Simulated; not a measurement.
Values are calculated unless marked as measured or tabulated.
Os2+, configuration [Xe] 4f14 5d5.5 5f0.5 (fractional occupations, a model configuration). Level of theory: Dirac Kohn-Sham, PBE, spin-unpolarised, spherical densities, point nucleus; open shells fill j = l - 1/2 first (a radial shooting solver on a logarithmic mesh with Libxc functionals).

Radial electron density D(r) = 4 pi r^2 rho(r):

```
   r/bohr * D(r) (the largest magnitude, 140, reaches the edge; | marks zero)
0.0009173 |  *
 0.001076 |   *
 0.001273 |    *
 0.001494 |     *
 0.001754 |       *
 0.002074 |         *
 0.002434 |           *
  0.00288 |              *
 0.003379 |                 *
 0.003998 |                     *
 0.004691 |                         *
 0.005505 |                             *
 0.006512 |                                 *
 0.007642 |                                     *
  0.00904 |                                        *
  0.01061 |                                         *
  0.01245 |                                          *
  0.01473 |                                         *
  0.01728 |                                       *
  0.02044 |                                     *
  0.02399 |                                     *
  0.02815 |                                      *
   0.0333 |                                          *
  0.03908 |                                               *
  0.04623 |                                                    *
  0.05425 |                                                      *
  0.06418 |                                                    *
  0.07531 |                                               *
  0.08838 |                                           *
   0.1046 |                                          *
   0.1227 |                                              *
   0.1451 |                                                  *
   0.1703 |                                                *
   0.1999 |                                        *
   0.2364 |                              *
   0.2775 |                          *
   0.3282 |                            *
   0.3852 |                               *
   0.4556 |                             *
   0.5347 |                       *
   0.6275 |               *
   0.7422 |          *
    0.871 |       *
     1.03 |      *
    1.209 |    *
    1.419 |   *
    1.679 | *
     1.97 |*
     2.33 |*
    2.734 *
    3.209 *
    3.796 *
    4.455 *
    5.269 *
    6.184 *
    7.315 *
    8.584 *
    10.07 *
    11.92 *
    13.98 *
```

D(r) has 4 maxima, at r = 0.0121, 0.0547, 0.151, 0.401 bohr, and minima at 0.0236, 0.0981, 0.282 bohr, inside which lie 2.03, 11.10, 29.89 electrons.

Time and hardware: the run behind this took 0.22 s of wall time on one thread (processor not recorded).
